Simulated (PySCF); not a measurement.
PySCF was given this input:
```python
from pyscf import gto, scf, dft

mol = gto.M(
    atom='''
N     1.74464186   -0.30450288   -0.09959787
Ge    0.01952786    0.09721479   -0.04052677
F    -1.02072238   -0.92343468   -1.19239693
F    -0.51365900    1.69734611   -0.25354484
F    -0.66293475   -0.21733120    1.47289529
H     1.99883790   -1.17480258   -0.18879349
H     2.47749288    0.49183167    0.23135586
''',
    basis='sto-3g',
    verbose=4,
)

mf = dft.RKS(mol)
mf.xc = 'tpss'
mf.kernel()
g = mf.nuc_grad_method()
grad = g.kernel()
```

Task: What does this run give for the nuclear repulsion energy, HOMO energy, Mulliken (on the basis functions themselves) charges in atom order, dipole moment, total energy?

Result: 
```json
{
  "nuclear_repulsion_energy": "439.3231 Eh",
  "HOMO energy": "-1.70 eV",
  "Mulliken (on the basis functions themselves) charges in atom order": "N1 -0.57, Ge2 0.84, F3 -0.20, F4 -0.21, F5 -0.22, H6 0.21, H7 0.15",
  "dipole_moment": "1.85 D",
  "total_energy": "-2403.467774 Ha"
}
```
